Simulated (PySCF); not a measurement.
PySCF input (M06-L/def2-TZVPD):

```python
from pyscf import gto, scf, dft

mol = gto.M(
    atom='''
    Sr   -0.00000000   -0.00000000   -0.80322820
    Cl    0.00000000    0.00000000    1.79545126
    ''',
    basis='def2-tzvpd',
    ecp='def2-tzvp',
    charge=0,
    spin=1,
    symmetry='C2v',
    verbose=4,
)

mf = dft.UKS(mol, xc='m06l').density_fit(auxbasis='def2-universal-jkfit')
mf.grids.level = 4
mf.conv_tol = 1e-9
mf.max_cycle = 100
mf.max_memory = 1500
mf.kernel()
if not mf.converged:
    mf = mf.newton()
    mf.kernel(mf.make_rdm1())
mf.analyze()
```

From its output:

```
macro= 88  E= -490.976929879172  delta_E= -0.000950323  |g|= 0.0221205  2 KF 7 JK
macro= 89  E= -490.977239242648  delta_E= -0.000309363  |g|= 0.0171046  2 KF 6 JK
macro= 90  E= -490.977440237084  delta_E= -0.000200994  |g|= 0.00150362  3 KF 9 JK
macro= 91  E= -490.977440121682  delta_E= 1.15402e-07  |g|= 0.00064369  2 KF 5 JK
macro= 92  E= -490.97743729459  delta_E= 2.82709e-06  |g|= 0.000651004  2 KF 10 JK
macro= 93  E= -490.977439432211  delta_E= -2.13762e-06  |g|= 0.00176643  2 KF 6 JK
macro= 94  E= -490.977440032109  delta_E= -5.99898e-07  |g|= 0.000960027  2 KF 7 JK
macro= 95  E= -490.97742099527  delta_E= 1.90368e-05  |g|= 0.000977806  2 KF 9 JK
macro= 96  E= -490.977234492645  delta_E= 0.000186503  |g|= 0.00355492  2 KF 8 JK
macro= 97  E= -490.977397341067  delta_E= -0.000162848  |g|= 0.0111859  2 KF 5 JK
macro= 98  E= -490.977435510695  delta_E= -3.81696e-05  |g|= 0.00545516  2 KF 6 JK
macro= 99  E= -490.977436114657  delta_E= -6.03962e-07  |g|= 0.00189084  2 KF 5 JK
Canonicalize SCF orbitals
macro X = 100  E=-490.977436114657  |g|= 0.00189084  total 194 KF 700 JK
SCF not converged.
SCF energy = -490.977436114657 after 100 cycles  <S^2> = 0.75117136  2S+1 = 2.001171
**** SCF Summaries ****
Total Energy =                        -490.977436114657394
Nuclear Repulsion Energy =              34.617630700940694
One-electron Energy =                 -756.270221941216164
Two-electron Energy =                  230.675155125618090
Two-electron Coulomb Energy =          263.298241323089087
```

Convergence was not reached.
